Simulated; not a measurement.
`OC#[C][GeH3]` + H₂ → `C#[C][GeH3]` + H₂O at 600 K and 1 bar (hydrogenolysis of a C–O bond).

Computed with an electronic-structure code on PBE0-D4/def2-TZVP structures; ΔE is electronic, products minus reactants. CCSD(T)/CBS adds triple-zeta CCSD(T) − MP2 to the extrapolated MP2 energy (def2 sets, frozen cores). This one scheme is used for every species. For Ge outer-core shells are correlated without core-valence functions, which leaves a few kJ/mol of doubt a bond. Scalar relativity is left out up to krypton. Each species was taken in one conformer, which may not be the lowest.

| species | CCSD(T)/CBS energy (Eh) | H − E (kJ/mol) | S (J/(mol·K)) |
| --- | --- | --- | --- |
| `OC#[C][GeH3]` | -2229.70457 | 175.6 | 416.4 |
| H₂ | -1.17544 | 43.9 | 150.8 |
| `C#[C][GeH3]` | -2154.54588 | 153.3 | 344.7 |
| H₂O | -76.37941 | 76.8 | 212.8 |

H − E and S are ideal-gas, rigid-rotor, harmonic terms from PBE0-D4/def2-TZVP, for one conformer and one mirror image of each species. For small species the MP2-based limit differs from directly extrapolated CCSD(T) by up to some mEh (0.8 for H₂); such offsets cancel only in part. 1 Eh = 2625.50 kJ/mol, R = 8.31446 J/(mol·K).

Q: By hand: ΔE, ΔH, ΔS and ΔG.

A: ΔE = (-2154.54588) + (-76.37941) − (-2229.70457) − (-1.17544) = -0.04528 Eh = -118.9 kJ/mol. Δ(H − E) = 153.3 + 76.8 − 175.6 − 43.9 = 10.6, so ΔH = -108.3 kJ/mol. ΔS = 344.7 + 212.8 − 416.4 − 150.8 = -9.7 J/(mol·K). ΔG = -108.3 − 600 × (-9.7)/1000 = -102.5 kJ/mol.

Q: By hand: the equilibrium constant, and the temperature at which ΔG would vanish if ΔH and ΔS stayed fixed.

A: log₁₀ K = −ΔG/(RT ln 10) = 8.9. ΔG = 0 at ΔH/ΔS = 11165 K, far beyond where these terms or the molecules hold.

The number of gas molecules stays the same, so ΔS is small and ΔH decides. A doubt of 5 kJ/mol in ΔE shifts log₁₀ K by 0.4 here. Other conformers and mirror images would add mixing entropy, several J/(mol·K) or more a flexible species. Modes under 60 cm⁻¹, often nearly free rotors, make the harmonic entropy too high. These are equilibria of isolated gas molecules and say nothing of rates. Largest T1 diagnostic: 0.013 (customary marks: 0.02 for closed shells, 0.045 for open ones).

Wall-clock times of runs on species here (2 to 8 atoms): PBE0-D4/def2-TZVP relaxation (4 runs), 0.15 to 25 s each; PBE0-D4/def2-TZVP vibrational analysis (4 runs), 0.15 s to 2.1 min each. They ran on 2 threads of Arm Neoverse V2 (where recorded). Some hosts were shared, and the program was a development build.
